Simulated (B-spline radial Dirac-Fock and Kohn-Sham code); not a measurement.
## Compton profile of No²⁰⁺

System: No²⁰⁺, [Xe] 4f14 5d10 5f2 6s2.

Calculated with a radial finite-basis atomic code, using the impulse approximation on Dirac-Fock orbitals of the configuration average with a finite nucleus. pz is in atomic units of momentum; subshell profiles are per electron, for a selection of subshells; open shells are spread over both j values by their weights.

```
  pz   J total   J 4p1/2   J 5d5/2   J 6s1/2
   0     5.311    0.0602     0.108     0.312
0.21     5.291    0.0602     0.108     0.304
0.31     5.268    0.0602     0.108     0.294
0.44     5.226    0.0602     0.108     0.277
0.65     5.134    0.0602     0.108     0.241
0.94     4.978    0.0602     0.108     0.183
 1.4     4.714    0.0600     0.108     0.103
   2     4.400    0.0596     0.105    0.0531
 2.9     3.880    0.0578    0.0891    0.0464
 4.2     2.951    0.0521    0.0491    0.0222
 6.1     2.067    0.0374    0.0116   0.00770
 8.8     1.454    0.0163   0.00639   0.00381
  13    0.8098   0.00477   0.00264   0.00102
  19    0.4037   0.00396  0.000519  0.000392
  27    0.1933   0.00122  0.000424  9.75e-05
  39   0.07990  0.000254  0.000129  5.62e-05
  57   0.02889  0.000207  1.51e-05  6.32e-06
  83   0.01043  7.77e-05  1.03e-06  2.90e-06
 120  0.003829  1.87e-05    < 1e-6  1.92e-06
```

J(0) = 5.311. The 5d5/2 subshell gives the largest part, 12 %.

Mean momentum ⟨p⟩ by subshell (a.u.): 1s1/2 138, 2s1/2 48.9, 2p1/2 62.8, 2p3/2 46.7, 3s1/2 23.7, 3p1/2 28.1, 3p3/2 23.3, 3d3/2 28.0, 3d5/2 26.7, 4s1/2 12.8, 4p1/2 14.4, 4p3/2 12.5, 4d3/2 14.1, 4d5/2 13.6, 4f5/2 15.1, 4f7/2 14.8, 5s1/2 6.87, 5p1/2 7.42, 5p3/2 6.59, 5d3/2 7.02, 5d5/2 6.79, 5f5/2 6.81, 5f7/2 6.71, 6s1/2 4.09.
